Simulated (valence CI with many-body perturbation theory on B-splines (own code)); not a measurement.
Energy levels of Ac XXV

Method: valence CI with perturbative core correlation (CI+MBPT): five valence electrons over a frozen Dirac-Fock core [Kr] 4d10 4f14, radial functions for each j: 11 s, 11 p, 10 d, 8 f, 5 g, 2 h, with the one-electron correlation potential Σ1 (screened to all orders), the two-electron term Σ2, the three-electron term Σ3, Breit, model QED; selected single and double excitations, second order for the rest, scaled by the run's own slope (own B-spline code, finite nucleus).

No measured levels were compared; by estimate levels hold to about 250 cm⁻¹ or 0.2 % of their energy and the worst to 1 %, as in measured heavy ions of charge 2 to 7; those with d or f electrons hold less well. The list stops below the first excitations out of the core.

Levels 1 to 10 of 10, with energies above the lowest level, (5s^2 5p1/2^2 5p3/2) J=3/2. "Leading %" is the weight of the configuration and term that name the level; weights of strongly mixed levels are sums over their largest components and can fall short. In the jj column 3d3/2^4 stands for four electrons in 3d with j = 3/2. Lifetimes count E1, E2, E3, M1 and M2 decay at the calculated energies, and are blank where another channel may lead or the interval is too uncertain; long ones can be off by a factor of two.

| No. | Configuration | Term | J | E (eV) | Leading % | Second component | Lifetime | Leading jj |
| --- | --- | --- | --- | --- | --- | --- | --- | --- |
| 1 | 5s2.5p3 | 2P° | 3/2 | 0.00 | 47 | 26 % 5s2.5p3 4S° |  | 5s^2 5p1/2^2 5p3/2 (99 %) |
| 2 | 5s2.5p3 | 4S° | 3/2 | 50.19 | 54 | 45 % 5s2.5p3 2D° | 790 ns | 5s^2 5p1/2 5p3/2^2 (99 %) |
| 3 | 5s2.5p3 | 2D° | 5/2 | 53.27 | 99 |  | 2.94 μs | 5s^2 5p1/2 5p3/2^2 (99 %) |
| 4 | 5s2.5p3 | 2P° | 1/2 | 57.18 | 99 |  | 1.09 μs | 5s^2 5p1/2 5p3/2^2 (99 %) |
| 5 | 5s2.5p2.5d | 2D | 3/2 | 93.87 | 38 | 34 % 5s2.5p2.5d 4F | 103 ps | 5s^2 5p1/2^2 5d3/2 (97 %) |
| 6 | 5s.5p4 | 4P | 5/2 | 104.83 | 24 | 19 % 5s2.5p2.5d 2D | 19.0 ps | 5s^2 5p1/2^2 5d5/2 (65 %) |
| 7 | 5s2.5p3 | 2P° | 3/2 | 107.98 | 52 | 28 % 5s2.5p3 2D° | 375 ns | 5s^2 5p3/2^3 (98 %) |
| 8 | 5s.5p4 | 4P | 5/2 | 112.48 | 47 | 17 % 5s.5p4 2D | 5.29 ps | 5s 5p1/2^2 5p3/2^2 (64 %) |
| 9 | 5s.5p4 | 2S | 1/2 | 118.62 | 58 | 30 % 5s.5p4 4P | 6.99 ps | 5s 5p1/2^2 5p3/2^2 (94 %) |
| 10 | 5s.5p4 | 2P | 3/2 | 119.62 | 40 | 34 % 5s.5p4 2D | 3.36 ps | 5s 5p1/2^2 5p3/2^2 (89 %) |

The ionisation energy to 5s2.5p2 3P_0 of the next ion comes out as 682.84 eV (NIST: 710 ± 40 eV (theoretical)). All 10 levels together are meant to be complete up to 120.20 eV.

The run behind this took 2 min of wall time on one thread of Arm Neoverse V1. The host was shared with other jobs.
